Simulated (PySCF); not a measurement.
A PySCF script (with the pyscf-properties extension) for the NMR shieldings of `C[N+](C)([GaH3-])[C@H]1C=NC1`, C5H13GaN2, on a GFN2-xTB geometry:

```python
import basis_set_exchange as bse
import numpy as np
from pyscf import gto, dft
from pyscf.prop import nmr

atoms = """
C    -1.322863   -1.101152   -0.549182
N    -0.530901    0.048017   -0.124237
C    -1.258551    1.285951   -0.389770
Ga   -0.292761   -0.005757    1.966698
C     0.742338    0.081157   -0.827785
C     1.805847    0.986757   -0.271541
N     2.689352    0.097683   -0.031560
C     1.797951   -0.991920   -0.456167
H    -2.221285   -1.152211    0.070462
H    -0.748470   -2.015501   -0.396154
H    -1.607379   -1.024817   -1.604269
H    -0.689405    2.127573    0.009500
H    -2.218763    1.250722    0.127484
H    -1.426137    1.432503   -1.462350
H     0.604655    1.201769    2.266888
H    -1.777569    0.186375    2.344009
H     0.232717   -1.417503    2.279434
H     0.590256    0.186885   -1.914082
H     1.890969    2.054350   -0.148503
H     2.205175   -1.584468   -1.274914
H     1.525903   -1.629473    0.385567
"""
names = dict.fromkeys(["C", "N", "Ga", "H"], "pcSseg-1")
basis = {el: gto.basis.parse(bse.get_basis(n, elements=[el], fmt="nwchem")) for el, n in names.items()}
mol = gto.M(atom=atoms, basis=basis, charge=0, verbose=0)
mf = dft.RKS(mol, xc="PBE0")
mf.grids.level = 2
mf.grids.alignment = dft.numint.BLKSIZE   # the property module wants whole blocks of grid points
mf.conv_tol = 1e-9
mf.kernel()

calc = nmr.RKS(mf)   # GIAO
C = mf.mo_coeff
Co = C[:, mf.mo_occ > 0]
resp = mf.gen_response(singlet=True, hermi=2)
def vind(x):   # induced exchange potential for any number of trial vectors
    d = np.einsum("pi,xij,qj->xpq", C, 2 * x.reshape(-1, C.shape[1], Co.shape[1]), Co, optimize=True)
    return np.einsum("xpq,pi,qj->xij", resp(d - d.transpose(0, 2, 1)), C, Co, optimize=True).ravel()
mo1, _ = nmr.rhf.solve_mo1(calc, with_cphf=vind)
sigma = calc.kernel(mo1)
for i, s in enumerate(sigma):   # ppm
    print("%2d %-2s %9.2f" % (i, mol.atom_pure_symbol(i), np.trace(s) / 3))
```

Q: What does it print?

A: 
```
 0 C     141.46
 1 N     213.58
 2 C     139.02
 3 Ga   1456.24
 4 C     115.70
 5 C      -3.69
 6 N    -178.51
 7 C     124.74
 8 H      28.74
 9 H      29.03
10 H      29.96
11 H      28.66
12 H      28.57
13 H      29.90
14 H      27.43
15 H      27.89
16 H      27.40
17 H      28.18
18 H      23.17
19 H      27.60
20 H      26.62
```

These numbers come from an equivalent density-fitted implementation of the same equations, which agrees with the script to about 0.01 ppm for H and up to a few tenths of a ppm for heavy atoms, so last digits may differ.

Relativistic effects, spin–orbit coupling among them, are left out; they matter for Ga and for the light atoms bonded to it.

Size and cost of the density-fitted run: 225 basis functions, 66 s wall time on 1 thread of an Arm Neoverse V2, shared host; peak memory 1 GiB.
